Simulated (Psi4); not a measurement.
As4, charge +1, doublet, geometry from GFN2-xTB (a state made from the parent by changing its charge; the spin is typed, not shown lowest). Base run: Psi4 1.11 with PBE/aug-cc-pVDZ.

Input for Psi4:
```
memory 2 GB

molecule mol {
1 2
  As   -0.914083    0.117576   -1.174412
  As    0.564481    1.369643    0.184531
  As    0.919529   -1.125340   -0.341599
  As   -0.569928   -0.361880    1.331480
}

set basis aug-cc-pvdz
set reference uks

energy('pbe')
print_variables()
```

The base run was repeated with changes; each row names its change, and settings that it needs were set with it.

```json
[
 {"change": "base", "ΔE vs base (mEh)": "0.000", "basis functions": "144", "orbitals kept": "144", "SCF cycles": "8"},
 {"change": "s_orthogonalization = symmetric", "ΔE vs base (mEh)": "0.000", "basis functions": "144", "orbitals kept": "144", "SCF cycles": "8"},
 {"change": "s_tolerance = 1e-6 (with s_orthogonalization canonical)", "ΔE vs base (mEh)": "0.000", "basis functions": "144", "orbitals kept": "144", "SCF cycles": "8"},
 {"change": "s_tolerance = 1e-3 (with s_orthogonalization canonical)", "ΔE vs base (mEh)": "0.000", "basis functions": "144", "orbitals kept": "144", "SCF cycles": "8"},
 {"change": "s_tolerance = 1e-2 (with s_orthogonalization canonical)", "ΔE vs base (mEh)": "23.470", "basis functions": "144", "orbitals kept": "135", "SCF cycles": "8"},
 {"change": "puream = off", "ΔE vs base (mEh)": "-8.199", "basis functions": "156", "orbitals kept": "156", "SCF cycles": "8"},
 {"change": "s_tolerance = 1e-4 (with s_orthogonalization canonical)", "ΔE vs base (mEh)": "0.000", "basis functions": "144", "orbitals kept": "144", "SCF cycles": "8"},
 {"change": "s_tolerance = 1e-5 (with s_orthogonalization canonical)", "ΔE vs base (mEh)": "0.000", "basis functions": "144", "orbitals kept": "144", "SCF cycles": "8"},
 {"change": "s_orthogonalization = partialcholesky", "ΔE vs base (mEh)": "0.000", "basis functions": "144", "orbitals kept": "144", "SCF cycles": "8"}
]
```

Open shells are given as the SCF converged; they aren't shown to be the lowest states, and a large step between rows can be another state.
